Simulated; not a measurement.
Ligand-field states of [Co(CNH)6]2+ (C₆H₆CoN₆²⁺) at its r2SCAN-D4/def2-SVP geometry (relaxed as a doublet).

```csv
atom,x (Å),y (Å),z (Å)
Co1,-0.0011,0.0000,0.0013
C2,-1.7066,0.5140,-0.6110
N3,-2.7589,0.8314,-0.9875
H4,-3.6775,1.1085,-1.3162
C5,1.7037,-0.5155,0.6145
N6,2.7548,-0.8345,0.9929
H7,3.6725,-1.1126,1.3233
C8,0.7945,0.9396,-1.4242
N9,1.2851,1.5194,-2.3034
H10,1.7132,2.0257,-3.0708
C11,-0.7972,-0.9404,1.4261
N12,-1.2886,-1.5205,2.3046
H13,-1.7173,-2.0269,3.0717
C14,-0.0963,-1.8008,-1.2410
N15,-0.1426,-2.7569,-1.9022
H16,-0.1836,-3.5912,-2.4787
C17,0.0967,1.8006,1.2403
N18,0.1511,2.7612,1.8944
H19,0.1980,3.5987,2.4657
```

CASSCF(7,5) on the Co 3d shell in def2-SVP, averaged with equal weights over 10 quartets and 12 doublets, then SC-NEVPT2; no spin–orbit coupling. The space holds no ligand orbitals and no second d shell, so covalent complexes are described poorly. NEVPT2 shifts the excited states by 0.4 to 2.8 eV; shifts past about 1.5 eV mark a space that is too small, and such energies aren't to be trusted.

**Question.** Estimate the states' energies above the lowest.

**Answer.** 
| state | CASSCF (eV) | NEVPT2 (eV) |
| --- | --- | --- |
| quartet 1 | 0.60 | 1.92 |
| quartet 2 | 0.60 | 1.92 |
| quartet 3 | 0.75 | 2.14 |
| quartet 4 | 2.18 | 4.09 |
| quartet 5 | 3.09 | 5.11 |
| quartet 6 | 3.09 | 5.11 |
| quartet 7 | 4.72 | 6.54 |
| quartet 8 | 4.72 | 6.54 |
| quartet 9 | 5.31 | 7.13 |
| quartet 10 | 5.46 | 8.26 |
| doublet 1 | 0.00 | 0.00 |
| doublet 2 | 1.38 | 1.78 |
| doublet 3 | 1.98 | 2.73 |
| doublet 4 | 1.98 | 2.73 |
| doublet 5 | 2.87 | 4.08 |
| doublet 6 | 2.92 | 4.04 |
| doublet 7 | 2.92 | 4.04 |
| doublet 8 | 3.36 | 4.49 |
| doublet 9 | 3.53 | 4.52 |
| doublet 10 | 3.53 | 4.52 |
| doublet 11 | 3.78 | 4.78 |
| doublet 12 | 4.60 | 6.37 |
The lowest NEVPT2 state is a doublet. It took 1.8 min on 2 threads of AMD EPYC 7R13 on a shared host and a share (18 GiB) of an NVIDIA H100 80GB HBM3, peak host memory 1.7 GiB.
